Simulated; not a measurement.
Reactions of CH7FSi2, SMILES `C[SiH2][SiH2]F`.

Isolated molecules relaxed with PBE0-D4/def2-TZVP; ΔE leaves out vibrations. CCSD(T)/CBS adds triple-zeta CCSD(T) − MP2 to the extrapolated MP2 energy (def2 sets, frozen cores). This one scheme is used for every species. Double bonds are as drawn, so ΔE can hold a change between cis and trans. Functionals use def2-TZVPP. Triplets are unrestricted, without spin–orbit coupling. For As, Br, Ge outer-core shells are correlated without core-valence functions, which leaves a few kJ/mol of doubt a bond. Scalar relativity is left out up to krypton. Each species was taken in one conformer, which may not be the lowest.

| reaction | r2SCAN-D4 (kJ/mol) | PBE0-D4 (kJ/mol) | B2PLYP (kJ/mol) | CCSD(T)/CBS(def2) (kJ/mol) |
| --- | --- | --- | --- | --- |
| `C[SiH2][SiH2]F` + `[AsH3]` → `C[SiH2][SiH2][AsH2]` + H–F | 86 | 71 | 95 | 81 |
| `C[SiH2][SiH2]F` + `C=N[SiH](O)Br` → `C[SiH2][SiH2]Br` + `C=N[SiH](O)F` | -27 | -28 | -26 | -28 |
| `C[SiH2][SiH2]F` + `COCOC=O` → `O=C[SiH2][SiH2]F` + `COCOC` | 147 | 141 | 137 | 132 |
| `C[SiH2][SiH2]F` + `F/C=C/[SiH3]` → `C[SiH2]/C=C/[SiH3]` + `F[SiH2]F` | -209 | -200 | -223 | -230 |
| `C[SiH2][SiH2]F` + `CBC` → `CBC[SiH2]C` + `F[SiH3]` | -18 | -13 | -22 | -25 |
| `C[SiH2][SiH2]F` + `BSC(O)O` → `BS[SiH2][SiH2]C` + `OC(O)F` | 47 | 39 | 54 | 51 |
| `C[SiH2][SiH2]F` + HBr → `C[SiH2][SiH2]Br` + H–F | 27 | 17 | 33 | 21 |
| `C[SiH2][SiH2]F` → `[CH2]` (triplet) + `F[SiH2][SiH3]` | 454 | 473 | 465 | 475 |
| `C[SiH2][SiH2]F` + `OC(O)[O][GeH3]` → `F[SiH2][O][GeH3]` + `C[SiH2]C(O)O` | -123 | -114 | -135 | -135 |
| `C[SiH2][SiH2]F` + `NB(Cl)O[SiH3]` → `F[SiH2][SiH2]Cl` + `CB(N)O[SiH3]` | -12 | -12 | -14 | -15 |

Largest T1 diagnostic: 0.015, for `O=C[SiH2][SiH2]F`.

Wall times of runs on species here (2 to 16 atoms): PBE0-D4/def2-TZVPP single point (28 runs), 0.15 to 7 s each on 2 to 4 threads; CCSD(T)/def2-TZVPP single point (28 runs), 0.25 s to 11 min each on 2 to 4 threads, plus one NVIDIA H100 GPU for one of the runs. They ran on various AMD EPYC, Arm Neoverse and Intel Xeon processors (where recorded). Some hosts and some GPUs were shared, so the times are rough. The program was a development build.
